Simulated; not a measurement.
Results of a calculation; reference values are marked as such.
Task: Species: Pu75+. Configuration: [Ar] 3d1. Code: a radial shooting solver on a logarithmic mesh with Libxc functionals. Model: scalar-relativistic Kohn-Sham, SCAN, spin-unpolarised, spherical densities, finite nucleus; meta-GGA in the generalised Kohn-Sham scheme; Fermi nuclear charge, rms radius 5.8948 fm. Some entries of the table are withheld. Estimate them.

orbital  occ.  eigenvalue (hartree)  <r> (bohr)
1s          2             -4731.937         (1)
2s          2             -1079.926     0.05509
2p          6             -931.8165     0.05150
3s          2                   (2)         (3)
3p          6             -378.2630         (4)
3d          1             -348.3531         (5)

Result: 
(1) 1s <r> (bohr): 0.01322
(2) 3s eigenvalue (hartree): -420.7473
(3) 3s <r> (bohr): 0.1360
(4) 3p <r> (bohr): 0.1382
(5) 3d <r> (bohr): 0.1237

The calculation behind this needed 0.07 s of wall time on one thread (processor not recorded).
